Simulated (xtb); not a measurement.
Here is a job for xtb.
```
$ xtb mol.xyz --gfn 2 --alpb benzene --json

# file mol.xyz
6

C     -0.05927499     1.15601846     0.01107955
S     -0.04290118    -0.66526221    -0.00699584
H      1.28189339    -0.79710439     0.00234827
H     -1.10311348     1.45230554     0.00564055
H      0.42444570     1.51749985     0.91319673
H      0.43884321     1.53538357    -0.87572948
```

**Question.** What does this run give for the HOMO-LUMO gap, partial charges in atom order, dipole moment, total energy?

**Answer.** 
```json
{
 "HOMO-LUMO gap": "4.59 eV",
 "partial_charges_in_atom_order": "C1 -0.04, S2 -0.30, H3 0.17, H4 0.06, H5 0.06, H6 0.06",
 "dipole_moment": "2.42 D",
 "total_energy": "-7.4159 Eh"
}
```
